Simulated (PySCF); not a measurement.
C2H8BeN2 (SMILES C[N](C)[Be][NH2]), singlet, geometry from GFN2-xTB (such geometries of metal compounds can be far from the true shape).

Here is a job for PySCF.
```python
from pyscf import gto, scf, mcscf
import numpy

mol = gto.Mole()
mol.atom = '''
    Be    0.683012    0.574027   -0.519698
    N     1.685899    1.416888   -1.282785
    H     2.644718    1.592158   -1.033863
    H     1.529360    1.915883   -2.142153
    N    -0.321576   -0.270263    0.244684
    C    -1.199671    0.228065    1.273938
    C    -0.530813   -1.682424    0.042771
    H    -2.253600    0.071640    1.003799
    H    -1.020785   -0.286177    2.228802
    H    -1.033179    1.292247    1.417227
    H    -0.334412   -2.246695    0.965395
    H    -1.567227   -1.888878   -0.259608
    H     0.135712   -2.046510   -0.734352
'''
mol.basis = 'sto-3g'
mol.charge = 0
mol.spin = 0
mol.verbose = 3
mol.build()

mf = scf.RHF(mol)
mf.kernel()
mc = mcscf.CASSCF(mf, 4, 2)
mc.fix_spin_(ss=0.0)
mc.kernel()
occ = numpy.linalg.eigvalsh(mc.fcisolver.make_rdm1(mc.ci, mc.ncas, mc.nelecas))[::-1]
ss = mc.fcisolver.spin_square(mc.ci, mc.ncas, mc.nelecas)[0]
print('natural occupations', occ.round(4), ' <S^2>', round(ss, 4))
```

**Question.** Predict the SCF-reference HOMO-LUMO gap from PySCF with CASSCF(2,4)/STO-3G.

**Answer.** 16.24 eV

**Question.** Estimate the number of basis functions that CASSCF(2,4)/STO-3G returns for this input.

**Answer.** 33

**Question.** Estimate the SCF-reference Mulliken (on the basis functions themselves) charges in atom order that CASSCF(2,4)/STO-3G returns for this input.

**Answer.** Be1 0.40, N2 -0.51, H3 0.16, H4 0.16, N5 -0.37, C6 -0.07, C7 -0.07, H8 0.05, H9 0.05, H10 0.06, H11 0.05, H12 0.05, H13 0.06

**Question.** What total energy does CASSCF(2,4)/STO-3G give?

**Answer.** -201.4708 Eh

**Question.** What is the computed SCF-reference HOMO energy (CASSCF(2,4)/STO-3G)?

**Answer.** -7.22 eV
